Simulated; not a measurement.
Question: All-electron atom: Am3+ in [Rn] 5f5.5 6f0.5 (fractional occupations, a model configuration). Method: Dirac Kohn-Sham, PBE, spin-unpolarised, spherical densities, finite nucleus; open shells fill j = l - 1/2 first; Fermi nuclear charge, rms radius 5.9048 fm; computed with a radial shooting solver on a logarithmic mesh with Libxc functionals. Some entries of the table are withheld. Estimate them.

| orbital | occ. | eigenvalue (Ry) | <r^2> (bohr^2) |
|---|---|---|---|
| 1s1/2 | 2 | -9195.364 | 0.0002392 |
| 2s1/2 | 2 | -1740.509 | 0.003502 |
| 2p1/2 | 2 | -1682.396 | 0.002392 |
| 2p3/2 | 4 | -1352.091 | 0.003553 |
| 3s1/2 | 2 | -445.6248 | 0.02267 |
| 3p1/2 | 2 | -418.6626 | 0.02028 |
| 3p3/2 | 4 | -341.9182 | 0.02635 |
| 3d3/2 | 4 | -298.8973 | 0.01969 |
| 3d5/2 | 6 | -283.6082 | 0.02130 |
| 4s1/2 | 2 | -117.3595 | 0.1044 |
| 4p1/2 | 2 | -104.9907 | 0.1036 |
| 4p3/2 | 4 | -84.65732 | 0.1303 |
| 4d3/2 | 4 | -64.89923 | 0.1286 |
| 4d5/2 | 6 | -61.19824 | 0.1370 |
| 4f5/2 | 6 | -35.19559 | 0.1282 |
| 4f7/2 | 8 | -34.20447 | 0.1322 |
| 5s1/2 | 2 | -28.17421 | 0.4395 |
| 5p1/2 | 2 | (1) | 0.4734 |
| 5p3/2 | 4 | (2) | 0.5955 |
| 5d3/2 | 4 | -10.95892 | 0.7391 |
| 5d5/2 | 6 | -10.21037 | 0.7903 |
| 6s1/2 | 2 | -5.94929 | 2.078 |
| 6p1/2 | 2 | -4.46785 | 2.543 |
| 6p3/2 | 4 | -3.60633 | 3.320 |
| 5f5/2 | 5.5 | -2.49508 | 1.751 |
| 5f7/2 | 0 | -2.39836 | 1.840 |
| 6f5/2 | 0.5 | -0.77681 | (3) |
| 6f7/2 | 0 | -0.77186 | (4) |

Answer: 
(1) 5p1/2 eigenvalue (Ry): -23.23601
(2) 5p3/2 eigenvalue (Ry): -18.23247
(3) 6f5/2 <r^2> (bohr^2): 25.56
(4) 6f7/2 <r^2> (bohr^2): 26.02

Cost: the calculation behind this needed 0.2 s of wall time on one thread of Arm Neoverse V2. The host was shared, so the time is rough.
